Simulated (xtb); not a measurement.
Cl₂Ni, triplet, at a GFN2-xTB geometry (such geometries of metal compounds can be far from the true shape), atoms displaced at random by about 0.06 Å a coordinate; GFN2-xTB (xtb 6.7.1).

A correct input:

Here is a job for xtb.
```
$ xtb mol.xyz --gfn 2 --chrg 0 --uhf 2 --ohess --json

# file mol.xyz
3

Ni     0.00701063    -0.05853776     0.01253463
Cl    -0.08382072    -0.02502588     1.93491204
Cl     0.07467775    -0.12343582    -1.94455154
```

It converges to -13.88962 Eh.

Edit:
```diff
-$ xtb mol.xyz --gfn 2 --chrg 0 --uhf 2 --ohess --json
+$ xtb mol.xyz --gfn 2 --chrg 0 --uhf 2 --ohess --solvent --json
```

Question: What happens when this is run?

Answer: An option is misspelt. The program ignores the option; the run is otherwise unchanged.

Edit:
```diff
-$ xtb mol.xyz --gfn 2 --chrg 0 --uhf 2 --ohess --json
+$ xtb mol.xyz --gfn 2 --chrg 0 --uhf 2 --ohess --alpb hexaen --json
```

Question: What happens when this is run?

Answer: The solvent name is misspelt. The program stops before any SCF cycle: `-1- solv_model_loadInternalParam: solvent: 'hexaen' is not parametrized`.

Edit:
```diff
-$ xtb mol.xyz --gfn 2 --chrg 0 --uhf 2 --ohess --json
+$ xtb mol.xyz --gfn 3 --chrg 0 --uhf 2 --ohess --json
```

Question: What happens when this is run?

Answer: --gfn 3 names no method. The program accepts it and gives the same energy as the correct input, -13.88962 Eh, so here the slip does no harm.
